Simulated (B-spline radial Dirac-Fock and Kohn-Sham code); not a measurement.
**Conversion-electron coefficients: Pa, 24.5 keV**

Z = 91 (protactinium), transition energy 24.5 keV. Calculated with a radial atomic solver, using a Dirac-Hartree-Slater potential of the neutral atom with a Latter tail (no hole, which puts coefficients of high multipoles low close above an edge), finite nucleus with surface currents. The K shell is not open to conversion at this energy. Subshells that would emit electrons below 1 keV are left out.

Input of the calculation (task.json; shells as n, l, electrons):

```json
{"items": [{
  "Z": 91,
  "q": 0,
  "cfg": [[1, 0, 2], [2, 0, 2], [2, 1, 6], [3, 0, 2], [3, 1, 6], [3, 2, 10], [4, 0, 2], [4, 1, 6], [4, 2, 10], [4, 3, 14], [5, 0, 2], [5, 1, 6], [5, 2, 10], [5, 3, 2], [6, 0, 2], [6, 1, 6], [6, 2, 1], [7, 0, 2]],
  "A": 231,
  "rrms": 5.6995,
  "do": "conversion",
  "gamma": [24.5],
  "edges": {"L1": 21105.0, "L2": 20314.0, "L3": 16733.0, "M1": 5367.0, "M2": 5001.0, "M3": 4174.0, "M4": 3611.0, "M5": 3442.0, "N1": 1387.0, "N2": 1224.0, "N3": 1007.0, "N4": 743.0, "N5": 708.0, "N6": 371.0, "N7": 360.0, "O1": 310.0, "O2": 232.0, "O3": 187.0, "O4": 94.0, "O5": 94.0}
}]}
```

Command: `python xray2_run.py task.json out`

```tsv
subshell	electron energy (keV)	E1	E3	E5	M2	M4
L1	3.39	0.662	2510	43500	17700	3.14e+06
L2	4.19	1.30	337000	3.75e+07	724	44400
L3	7.77	1.74	357000	1.05e+08	10300	2.96e+08
M1	19.13	0.185	1910	1.25e+06	5080	6.73e+06
M2	19.50	0.231	140000	2.29e+08	295	269000
M3	20.33	0.329	128000	1.71e+08	3010	1.58e+08
M4	20.89	0.103	18700	1.46e+09	55.5	1.76e+06
M5	21.06	0.126	31700	1.50e+09	2.65	4.36e+07
N1	23.11	0.0521	663	750000	1450	2.58e+06
N2	23.28	0.0589	41400	9.66e+07	87.0	113000
N3	23.49	0.0829	36500	6.29e+07	824	4.92e+07
N4	23.76	0.0262	5670	5.18e+08	17.0	627000
N5	23.79	0.0319	9710	5.24e+08	0.790	1.39e+07
N6	24.13	0.00167	17.6	1.95e+07	0.0227	28100
N7	24.14	0.00201	10.9	2.69e+07	0.00879	25300
total		5.00	1.14e+06	5.03e+09	40200	5.94e+08
```

Q: For a pure E1 transition, what fraction of decays emits a photon?

A: 1/(1 + α) = 0.167 with the total α = 5.00; the total includes the outer subshells that are not listed.
